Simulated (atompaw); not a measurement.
# Pseudopotential generation for tin: PAW (atompaw), PBEsol, scalar-relativistic.

* Element: tin
* Generator: atompaw 4.2.0.5
* Type: PAW
* Functional: PBEsol
* Relativity: scalar-relativistic
* Frozen core: [Kr] 4d10
* Valence charge: 4
* Reference configuration: 5s2 5p1 (charge +1)
* Partial waves: 5s (bound); 5s channel at -0.6 Ry; 5p (bound); 5p channel at 1.5 Ry; 5d channel at 0.4 Ry
* Local potential: troulliermartins scheme with l = 3 at 0 Ry, radius 2.20 bohr
* Core correction: smooth core density matched at 1.45 bohr
* Augmentation charge: sinc compensation charge, radius 1.85 bohr; PAW radius 2.20 bohr; waves and projectors: bloechl

All-electron outer shells of the reference configuration (PBEsol, scalar-relativistic, ld1.x):

```json
{"shell": "5s", "level (eV)": "-17.88", "outermost node (bohr)": "0.98", "outermost maximum (bohr)": "1.99"}
{"shell": "5p", "level (eV)": "-10.28", "outermost node (bohr)": "1.08", "outermost maximum (bohr)": "2.43"}
```

Q: Does the generator finish with these settings?

A: No. atompaw 4.2.0.5 stopped with "atompaw: The overlap operator has at least one negative eigenvalue!": the overlap operator built from these waves and projectors is not positive definite.

Time and hardware: the atompaw run behind this lasted 1.4 s of wall time on one thread (processor not recorded).
